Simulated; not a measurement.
The same group exchange along the group B, Al, Ga, In.

Computed with an electronic-structure code on PBE0-D4/def2-TZVP structures; ΔE is electronic, products minus reactants. CCSD(T)/CBS adds triple-zeta CCSD(T) − MP2 to the extrapolated MP2 energy (def2 sets, frozen cores). This one scheme is used for every species. Double bonds are as drawn, so ΔE can hold a change between cis and trans. def2 core potentials past Kr. For Br, Ga, In outer-core shells are correlated without core-valence functions, which leaves a few kJ/mol of doubt a bond. Scalar relativity is left out up to krypton. One conformer a species, not always the lowest.

**Question.** Order these by ΔE at CCSD(T)/CBS, lowest first. (An estimate is asked.)
A. `NB(N)Br` + `C=C(F)Br` → `NBN` + `F/C(Br)=C/Br`
B. `[NH2][In]([NH2])[Br]` + `C=C(F)Br` → `[NH2][InH][NH2]` + `F/C(Br)=C/Br`
C. `[NH2][Ga]([NH2])[Br]` + `C=C(F)Br` → `[NH2][GaH][NH2]` + `F/C(Br)=C/Br`
D. `[NH2][Al]([NH2])[Br]` + `C=C(F)Br` → `[NH2][AlH][NH2]` + `F/C(Br)=C/Br`

**Answer.** A (+35.6 kcal/mol), C (+48.0 kcal/mol), B (+50.4 kcal/mol), D (+56.8 kcal/mol).

Largest T1 diagnostic: 0.015, for `[NH2][InH][NH2]`.

Wall-clock times of runs on species here (6 to 8 atoms): PBE0-D4/def2-TZVP relaxation (10 runs), 6 to 34 s each; PBE0-D4/def2-TZVP vibrational analysis (8 runs), 34 s to 3.2 min each. They ran on 2 to 4 threads of various AMD EPYC, Arm Neoverse and Intel Xeon processors (where recorded). Some hosts were shared, so the times are rough. The program was a development build.
